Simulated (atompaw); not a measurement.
## PBEsol PAW (atompaw) dataset for magnesium (Mg), scalar-relativistic all-electron reference.

The input file (atompaw 4.2.0.5):

```
Mg 12
GGA-PBESOL scalarrelativistic loggrid 1500 logderivrange -9 5 351
3 3 0 0 0 0
3 0 1
3 1 0
0 0 0
c
v
v
v
v
2
1.20 1.00 0.85 0.85
n
n
y
-0.15
y
2.5
n
custom rrkj vanderbiltortho sinc
3 0.5 troulliermartins
1.10
1.20
0.90
1.20
1.20
1.20
PWSCFOUT
UPFDX 0.0125d0 UPFXMIN -7.d0 UPFZMESH 12.d0
END
```

Command:

```bash
atompaw < Mg.input > Mg.log
```

The program printed (summary file):

```
Completed calculations for Mg (AE)

 Exchange-correlation type: GGA, Perdew-Burke-Ernzerhof modified (PBEsol)

 Radial integration grid is logarithmic
 r0 =   6.5145318E-04 h =   7.8174382E-03   n =      1500 rmax =   8.0000000E+01

 Scalar relativistic calculation

 AEatom converged in  21 iterations
   nz     =  12.00
   delta  =       7.093148078989E-17

 All Electron Orbital energies:
  n  l      occupancy      energy
  1  0      2.0000000E+00 -9.3037781E+01
  2  0      2.0000000E+00 -6.5161166E+00
  3  0      1.0000000E+00 -8.3128872E-01
  2  1      6.0000000E+00 -4.0867340E+00
  3  1      0.0000000E+00 -5.1526282E-01

 Total energy
   Total                    :     -399.09860408122853

 ---
 Completed calculations for Mg (SC)

 Exchange-correlation type: GGA, Perdew-Burke-Ernzerhof modified (PBEsol)

 Radial integration grid is logarithmic
 r0 =   6.5145318E-04 h =   7.8174382E-03   n =      1500 rmax =   8.0000000E+01

 Scalar relativistic calculation

 SCatom converged in   1 iterations
   nz     =  12.00
   delta  =       2.729975810912E-19

 Valence Electron Orbital energies:
  n  l      occupancy      energy
   2  0      2.0000000E+00 -6.5161166E+00
   3  0      1.0000000E+00 -8.3128872E-01
   2  1      6.0000000E+00 -4.0867340E+00
   3  1      0.0000000E+00 -5.1526282E-01

 Total energy
   Total                    :     -399.09860408131726
   Valence                  :     -139.81418424760642

 PAW parameters:
       lmax =            2
         rc =    1.2014490961176927
        irc =          963
   rc_shape =    1.0036270802476761
    rc_vloc =   0.85158028591335067
    rc_core =   0.85158028591335067
   Vloc: Norm-conserving Troullier-Martins with l= 3;e=   5.0000E-01
   Projector type: RRKJ pseudization + Vanderbilt ortho.
   Sinc^2 compensation charge shape zeroed at   1.0036E+00

 Number of basis functions     6
 No.   n  nodes  l      Energy         Cp coeff         Occ
  1    2    1    0   -0.6516117E+01 -0.8864903E+00  0.2000000E+01
  2    3    2    0   -0.8312887E+00 -0.3656085E+01  0.1000000E+01
  3    2    0    1   -0.4086734E+01 -0.1219270E+01  0.6000000E+01
  4    3    1    1   -0.5152628E+00 -0.9137935E+01  0.0000000E+00
  5  999    0    2   -0.1500000E+00  0.4252879E+03  0.0000000E+00
  6  999    1    2    0.2500000E+01  0.1785356E+03  0.0000000E+00

 Eigenvalues of overlap operator (in the basis of projectors):
    1        1.89299272E-02
    2        8.56754495E-01
    3        3.68237363E+01
    4        8.73737456E+01
    5        1.78582109E+02
    6        8.23841844E+03

 Orbital leakage outside PAW augmentation regions
   orb  is_core?  %out_of_sphere
   1 0    T           0.00
   2 0    F           6.91
   3 0    F          96.31
   2 1    F           9.15
   3 1    F          97.63

 Summary of PAW energies
   Total valence energy     :   -139.82283408959572
   Smooth energy            :     49.77158663329690
   One center               :   -189.59442072289261
   Smooth kinetic           :     57.13304432421189
   Vloc energy              :    -16.35935259755363
   Smooth exch-corr         :    -12.39424284144427
   One-center xc            :    -18.99028062715711
```

The run took about 0.91 s on one core of a shared server CPU.
